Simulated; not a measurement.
Gas-phase electronic energies from the program, PBE0-D4/def2-TZVP geometries. CCSD(T)/CBS is the MP2 limit (def2-TZVPP, def2-QZVPP) plus CCSD(T) − MP2 in def2-TZVPP, frozen cores. This one scheme is used for every species. Functionals use def2-TZVPP. For Ge outer-core shells are correlated without core-valence functions, which leaves a few kJ/mol of doubt a bond. Scalar relativity is left out up to krypton. One conformer a species, not always the lowest.

`F[Si](F)(Cl)[NH][GeH2][Cl]` + CH₃OH → `C[O][GeH2][Cl]` + `N[Si](F)(F)Cl`  (ligand exchange at a Ge–N bond)

```csv
level,ΔE (kJ/mol)
r2SCAN-D4,-9.6
PBE0-D4,-2.5
B2PLYP,-10.7
PBE,-10.6
r2SCAN,-11.3
PBE0,-8.1
HF/def2-QZVPP,-14.1
MP2/def2-QZVPP,-2.8
```

What does CCSD(T)/CBS give? (An estimate is asked.)

Computed: -3.0 kJ/mol. The listed levels differ from it by -6.6, 0.5, -7.7, -7.6, -8.3, -5.1, -11.1, 0.2 kJ/mol.

Largest T1 diagnostic among the species: 0.011.

In def2-TZVPP, CCSD(T) changes the Hartree–Fock value by +9.9 kJ/mol (the triples alone add +0.9 kJ/mol) and MP2 changes it by +10.5 kJ/mol. The D4 term adds +9.6 kJ/mol with B3LYP and +5.6 kJ/mol with PBE0; it sums over pairs of atoms, weighted by their polarisabilities, and B3LYP, whose exchange is more repulsive, gets the larger term.

B3LYP here is the variant with VWN-RPA as its local correlation; programs differ in this.

CCSD(T)/CBS has its own doubt, a few kJ/mol and more with outer-core shells, so smaller differences from it don't rank the levels.

Wall times of runs on species here (6 to 10 atoms): PBE0-D4/def2-TZVPP single point (4 runs), 1.2 to 8.5 s each on 2 to 4 threads, plus one NVIDIA H100 GPU for one of the runs; CCSD(T)/def2-QZVPP single point (2 runs), 40 to 87 s each on 2 threads, plus one NVIDIA H100 GPU for one of the runs. They ran on AMD EPYC 7B13 or AMD EPYC 7R13 (where recorded). Some hosts and some GPUs were shared, and the program was a development build.
